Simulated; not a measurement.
`O=C=N[Si](F)(F)F` + `F[SiH2]F` → `F[SiH](F)[Si](F)(F)F` + `N=C=O`  (formal exchange of groups at the Si–N bond)

Program: an electronic-structure code. Geometries: PBE0-D4/def2-TZVP. ΔE: electronic, gas phase. CCSD(T)/CBS is the MP2 limit (def2-TZVPP, def2-QZVPP) plus CCSD(T) − MP2 in def2-TZVPP, frozen cores. This one scheme is used for every species. DFT in def2-TZVPP. Each species was taken in one conformer, which may not be the lowest.

```json
{"level": "ωB97X-V", "ΔE (kJ/mol)": "123.9"}
{"level": "LC-ωPBE", "ΔE (kJ/mol)": "122.7"}
{"level": "CCSD/def2-TZVPP", "ΔE (kJ/mol)": "138.5"}
{"level": "SCS-MP2/def2-QZVPP", "ΔE (kJ/mol)": "141.5"}
```

Question: What does CCSD(T)/CBS give? (Best estimate.)

Answer: the program gave: +131.8 kJ/mol. The listed levels differ from it by -7.9, -9.1, 6.7, 9.7 kJ/mol.

Largest T1 diagnostic among the species: 0.018.

In def2-TZVPP, CCSD(T) changes the Hartree–Fock value by −26.5 kJ/mol (the triples alone add −4.3 kJ/mol) and MP2 changes it by −18.4 kJ/mol. Leaving LDA and LC-ωPBE aside and taking each functional with its dispersion term where it has one, the values, not all of them listed here, spread over 38.3 kJ/mol, from PBE-D4 to BHLYP-D4. LDA lies +8.3 kJ/mol from PBE without D4. From r2SCAN to r2SCAN0 (25 % exact exchange), in def2-TZVPP and without D4, ΔE moves by +9.0 kJ/mol.

CCSD(T)/CBS has its own doubt, a few kJ/mol and more with outer-core shells, so smaller differences from it don't rank the levels.

Wall times of runs on species here (4 to 8 atoms): LC-wPBE/def2-TZVPP single point, 0.55 s on 4 threads; BHLYP-D4/def2-TZVPP single point (4 runs), 0.6 to 2.8 s each on 2 to 4 threads; PBE0-D4/def2-TZVP relaxation (4 runs), 2.6 to 22 s each on 2 to 4 threads; CCSD(T)/def2-TZVPP single point (4 runs), 1.7 s to 1.9 min each on 2 to 4 threads. They ran on AMD EPYC 9R45 or Arm Neoverse V2 (where recorded). Some hosts were shared, and the program was a development build.
